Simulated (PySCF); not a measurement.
A series of related molecules.

All values: CAM-B3LYP/def2-SVPD (PySCF) at GFN2-xTB geometries, gas phase, one conformer each. Core orbitals are frozen in the response; Δα² is half the sum of the squared differences of the principal polarisabilities.

Question: Rank by polarisability anisotropy Δα, highest first.
A. `[CH:1]#[C:2][SiH2:3][O:4][CH2:5][CH:6]([Cl:7])[Cl:8]` with C2–Si3–O4–C5 62°, Si3–O4–C5–C6 159°, O4–C5–C6–Cl7 -69°
B. `[H]/[N:7]=[CH:6]\[CH2:5][O:4][SiH2:3][C:2]#[CH:1]` with C2–Si3–O4–C5 57°, Si3–O4–C5–C6 -179°, O4–C5–C6–N7 2°
C. `[CH:1]#[C:2][SiH2:3][O:4][CH2:5]/[CH:6]=[N:7]\[CH3:8]` with C2–Si3–O4–C5 53°, Si3–O4–C5–C6 -165°, O4–C5–C6–N7 180°

Answer: A (5.36 Å³), C (4.01 Å³), B (3.78 Å³).

Question: Rank by HOMO–LUMO gap, highest first.
A. `C#C[SiH2]OCC(Cl)Cl`
B. `[H]/N=C\CO[SiH2]C#C`
C. `C(#C)[SiH2]OC/C=N\C`

Answer: A (10.19 eV), B (9.27 eV), C (8.81 eV).

All values together:

| SMILES | formula | μ (D) | HOMO (eV) | LUMO (eV) | α (Å³) | Δα (Å³) | electrons | α per electron (Å³) |
| --- | --- | --- | --- | --- | --- | --- | --- | --- |
| C#C[SiH2]OCC(Cl)Cl | C4H6Cl2OSi | 2.36 | -9.89 | 0.29 | 15.03 | 5.36 | 86 | 0.175 |
| [H]/N=C\CO[SiH2]C#C | C4H7NOSi | 3.34 | -8.94 | 0.33 | 11.91 | 3.78 | 60 | 0.199 |
| C#C[SiH2]OCC(F)F | C4H6F2OSi | 2.69 | -9.94 | 0.28 | 11.21 | 3.67 | 70 | 0.160 |
| C#C[SiH2]OC/C=N\C | C5H9NOSi | 2.63 | -8.39 | 0.42 | 13.80 | 4.01 | 68 | 0.203 |

Conformers: `[CH:1]#[C:2][SiH2:3][O:4][CH2:5][CH:6]([Cl:7])[Cl:8]` with C2–Si3–O4–C5 62°, Si3–O4–C5–C6 159°, O4–C5–C6–Cl7 -69°; `[H]/[N:7]=[CH:6]\[CH2:5][O:4][SiH2:3][C:2]#[CH:1]` with C2–Si3–O4–C5 57°, Si3–O4–C5–C6 -179°, O4–C5–C6–N7 2°; `[CH:1]#[C:2][SiH2:3][O:4][CH2:5][CH:6]([F:7])[F:8]` with C2–Si3–O4–C5 -59°, Si3–O4–C5–C6 -176°, O4–C5–C6–F7 80°; `[CH:1]#[C:2][SiH2:3][O:4][CH2:5]/[CH:6]=[N:7]\[CH3:8]` with C2–Si3–O4–C5 53°, Si3–O4–C5–C6 -165°, O4–C5–C6–N7 180°.

Run times: 4 timed runs behind this (TDDFT CAM-B3LYP/def2-SVPD; inputs of 14 to 17 atoms) needed 75 s to 2.1 min of wall time each, on one thread of Arm Neoverse N1. The hosts were shared with other jobs.
